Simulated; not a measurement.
`C[SiH](O)CF` → `OCF` + `C[SiH]`  (silylene formation by 1,1-elimination)

Calculated with an electronic-structure code (gas phase, PBE0-D4/def2-TZVP geometries, no zero-point term in ΔE). CCSD(T)/CBS is the MP2 limit (def2-TZVPP, def2-QZVPP) plus CCSD(T) − MP2 in def2-TZVPP, frozen cores. This one scheme is used for every species. Functionals use def2-TZVPP. One conformer a species, not always the lowest.

```tsv
level	ΔE (kJ/mol)
BLYP-D4	338.1
CAM-B3LYP-D4	360.6
PBE-QIDH	368.4
r2SCAN0	372.4
RPA@PBE/def2-TZVPP	329.8
CCSD/def2-SVP	309.6
HF/def2-QZVPP	341.1
CCSD/CBS(def2)	358.1
```

Question: What does CCSD(T)/CBS give? (Estimate.)

Answer: Computed: +360.1 kJ/mol. The listed levels differ from it by -22.0, 0.5, 8.3, 12.3, -30.3, -50.5, -19.0, -2.0 kJ/mol.

Question: What do rigid-rotor, harmonic-oscillator terms from PBE0-D4/def2-TZVP frequencies (298.15 K, 1 bar) make of the CCSD(T)/CBS value? (Best estimate.)

Answer: the program gave: ΔZPE = -6.9 kJ/mol, ΔH = +355.0 kJ/mol, ΔS = 160 J/(mol·K), ΔG = +307.3 kJ/mol.

Largest T1 diagnostic among the species: 0.012.

From BLYP to BHLYP (50 % exact exchange), in def2-TZVPP and without D4, ΔE moves by +33.4 kJ/mol. In def2-TZVPP, CCSD(T) changes the Hartree–Fock value by +9.7 kJ/mol (the triples alone add +2.0 kJ/mol) and MP2 changes it by +32.7 kJ/mol.

CCSD(T)/CBS has its own doubt, a few kJ/mol and more with outer-core shells, so smaller differences from it don't rank the levels.

Wall-clock times of runs on species here (6 to 12 atoms): CCSD(T)/def2-SVP single point (3 runs), 0.5 to 5.5 s each on 2 to 4 threads; CAM-B3LYP-D4/def2-TZVPP single point (3 runs), 1 to 4.1 s each on 2 to 4 threads; PBE0-D4/def2-TZVP relaxation (3 runs), 6.5 to 34 s each on 2 to 4 threads; CCSD(T)/def2-QZVPP single point, 3.9 min on 2 threads. The processor was Intel Xeon Platinum 8259CL (where recorded). Some hosts were shared, and the program was a development build.
